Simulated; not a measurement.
Program: an electronic-structure code. Geometries: PBE0-D4/def2-TZVP. ΔE: electronic, gas phase. CCSD(T)/CBS adds triple-zeta CCSD(T) − MP2 to the extrapolated MP2 energy (def2 sets, frozen cores). This one scheme is used for every species. Functionals use def2-TZVPP. B3LYP here is the variant with VWN-RPA as its local correlation; programs differ in this. def2 core potentials past Kr. For Sn outer-core shells are correlated without core-valence functions, which leaves a few kJ/mol of doubt a bond. Each species was taken in one conformer, which may not be the lowest.

Consider the formal exchange of groups at the Sn–N bond: `[NH2][SnH2][CH2][SiH3]` + CH₄ → `[CH3][SnH2][CH2][SiH3]` + NH₃.

```
             level  ΔE (kJ/mol)  difference from CCSD(T)/CBS
            PBE-D4         15.0                          2.2
         r2SCAN-D4         18.2                          5.4
           PBE0-D4         13.1                          0.3
          B3LYP-D4         17.9                          5.1
           ωB97X-V         16.9                          4.1
           ωB97M-V         15.4                          2.6
            B2PLYP         17.6                          4.8
               PBE         15.1                          2.3
            r2SCAN         18.3                          5.5
              PBE0         13.2                          0.4
             B3LYP         18.0                          5.2
     HF/def2-TZVPP         19.5                          6.7
    MP2/def2-TZVPP         13.2                          0.4
SCS-MP2/def2-TZVPP         15.8                          3.0
   CCSD/def2-TZVPP         13.2                          0.4
CCSD(T)/def2-TZVPP         13.6                          0.8
     HF/def2-QZVPP         19.5                          6.7
    MP2/def2-QZVPP         12.7                         -0.1
SCS-MP2/def2-QZVPP         15.3                          2.5
      HF/CBS(def2)         19.5                          6.7
     MP2/CBS(def2)         12.3                         -0.5
    CCSD/CBS(def2)         12.3                         -0.5
       CCSD(T)/CBS         12.8                            0
```

Largest T1 diagnostic among the species: 0.012.

In def2-TZVPP, CCSD(T) changes the Hartree–Fock value by −5.9 kJ/mol (the triples alone add +0.5 kJ/mol) and MP2 changes it by −6.4 kJ/mol.

CCSD(T)/CBS has its own doubt, a few kJ/mol and more with outer-core shells, so smaller differences from it don't rank the levels.

Wall times of runs on species here (4 to 14 atoms): B97M-V/def2-TZVPP single point (2 runs), 1 to 1.2 s each on 2 threads; r2SCAN-D4/def2-TZVPP single point (4 runs), 0.6 to 7 s each on 2 to 4 threads, plus one NVIDIA H100 GPU for one of the runs; wB97M-V/def2-TZVPP single point (4 runs), 0.9 to 16 s each on 2 to 4 threads, plus one NVIDIA H100 GPU for one of the runs; MP2/def2-QZVPP single point (2 runs), 3.8 to 32 s each on 2 to 4 threads, plus one NVIDIA H100 GPU for one of the runs. They ran on AMD EPYC 7R13 or Arm Neoverse V2 (where recorded). Some hosts and some GPUs were shared, and the program was a development build.
